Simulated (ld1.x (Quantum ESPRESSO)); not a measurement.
Building the PAW potential for promethium (PBEsol, scalar-relativistic).

* Element: promethium (Pm)
* Generator: ld1.x (Quantum ESPRESSO) 7.5
* Type: PAW
* Functional: PBEsol
* Relativity: scalar-relativistic
* Frozen core: [Kr] 4d10
* Valence charge: 15
* Reference configuration: 4f5 5s2 5p6 5d0 6s2 6p0
* Partial waves: 5s (bound): rcut 1.95, rcutus 2.35 bohr; 6s (bound): rcut 1.95, rcutus 2.35 bohr; 5p (bound): rcut 2.25, rcutus 2.50 bohr; 6p (bound, empty): rcut 2.25, rcutus 2.50 bohr; 5d (bound, empty): rcut 2.45, rcutus 2.75 bohr; 5d channel at 0.25 Ry: rcut 2.45, rcutus 2.75 bohr; 4f (bound): rcut 1.10, rcutus 1.20 bohr; 4f channel at 0.85 Ry: rcut 1.10, rcutus 1.20 bohr
* Local potential: all-electron potential smoothed inside 1.20 bohr (lloc = -2)
* Core correction: Bessel-smoothed model core, default radius (core density twice the valence density)
* Augmentation charge: PSQ, inside the norm-conserving radii

All-electron outer shells of the reference configuration (PBEsol, scalar-relativistic, ld1.x):

```tsv
shell	level (eV)	outermost node (bohr)	outermost maximum (bohr)
4p	-236.42	0.31	0.58
4d	-122.65	0.29	0.60
5s	-41.90	0.70	1.29
5p	-22.68	0.75	1.46
6s	-3.56	1.73	3.72
4f	-2.19	–	0.64
5d	-1.82	0.86	2.20
6p	-1.20	2.09	4.96
```

Results:

```
Ghost test                                : ghost state, extra bound levels that the all-electron valence spectrum of the same l lacks: s at -26.1 eV (p not tested); a true bound ghost makes a file unfit for plane-wave use (spherical-Bessel basis up to 400 Ry, 20 bohr box)
Configuration tests                       : test run stopped at test 4 of 7 (negative rho)
Lowest eigenvalue of the overlap operator : -0.06 (p channel); it is negative, so in a basis up to 400 Ry S is not positive definite and the file is unfit for use
Density cutoff estimated by the generator : 533 Ry
```

Note: ghost state, extra bound levels that the all-electron valence spectrum of the same l lacks: s at -26.1 eV (p not tested). A true bound ghost makes a file unfit for plane-wave use. Its overlap operator is not positive definite in a basis up to 400 Ry (lowest eigenvalue p -0.06), so the file is unfit for use: the generalised eigenproblem breaks down once the basis is large enough, and its test numbers describe a broken file.

Generation and tests took about 2.6 s on one core of a shared server CPU.
